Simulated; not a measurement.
U4+, 88 electrons, occupied as [Rn] 5f2.

Calculated with a radial shooting solver on a logarithmic mesh with Libxc functionals: scalar-relativistic Kohn-Sham, LDA (Slater exchange, Perdew-Wang correlation), spin-polarised, spherical densities, finite nucleus; open shells are filled with parallel spins first (spin-orbit coupling, left out, can overturn this in heavy ions); Fermi nuclear charge, rms radius 5.8571 fm.

Energy parts (hartree):
total: -27944.9370
kinetic: 32807.7113
electron-nucleus: -70578.7644
Hartree: 10282.7226
exchange-correlation: -456.6064

Orbitals (lengths in bohr, moments of r in powers of bohr):
orbital,occ.,eigenvalue (hartree),<r>,<r^4>
1s up,1,-4258.247,0.01367,1.965e-07
1s down,1,-4258.248,0.01367,1.965e-07
2s up,1,-797.5164,0.05737,0.00002690
2s down,1,-797.5161,0.05737,0.00002690
2p up,3,-663.6358,0.05341,0.00002443
2p down,3,-663.6355,0.05341,0.00002443
3s up,1,-202.4463,0.1480,0.0009493
3s down,1,-202.4392,0.1480,0.0009493
3p up,3,-165.2589,0.1522,0.001130
3p down,3,-165.2517,0.1522,0.001130
3d up,5,-132.8102,0.1384,0.0008717
3d down,5,-132.8043,0.1384,0.0008717
4s up,1,-52.62304,0.3205,0.01922
4s down,1,-52.61770,0.3205,0.01922
4p up,3,-40.46369,0.3452,0.02666
4p down,3,-40.45877,0.3452,0.02666
4d up,5,-28.17946,0.3582,0.03353
4d down,5,-28.17410,0.3582,0.03351
4f up,7,-15.15117,0.3546,0.03874
4f down,7,-15.14359,0.3546,0.03867
5s up,1,-12.82527,0.6668,0.3461
5s down,1,-12.80019,0.6663,0.3448
5p up,3,-9.05070,0.7505,0.5700
5p down,3,-9.01850,0.7497,0.5676
5d up,5,-5.06786,0.8802,1.163
5d down,5,-5.02831,0.8792,1.159
5f up,2,-1.49069,1.320,7.871
5f down,0,-1.44953,1.330,8.222
6s up,1,-3.12225,1.439,7.492
6s down,1,-3.08164,1.443,7.594
6p up,3,-2.16080,1.724,15.70
6p down,3,-2.12873,1.733,16.06
6d up,0,-1.21713,2.323,53.54
6d down,0,-1.19878,2.343,55.52
7s up,0,-1.12505,3.002,136.1
7s down,0,-1.11455,3.020,139.4

The highest occupied level is 5f up at -40.564 eV. For comparison, the ionisation energy in NIST's Atomic Spectra Database is 46 eV (theoretical). In exact Kohn-Sham theory the highest level is minus the ionisation energy, but local and semilocal functionals leave it too shallow, through self-interaction and a potential that decays too fast; potentials with the right tail come closer.

The run behind this took 0.25 s of wall time on one thread (processor not recorded).
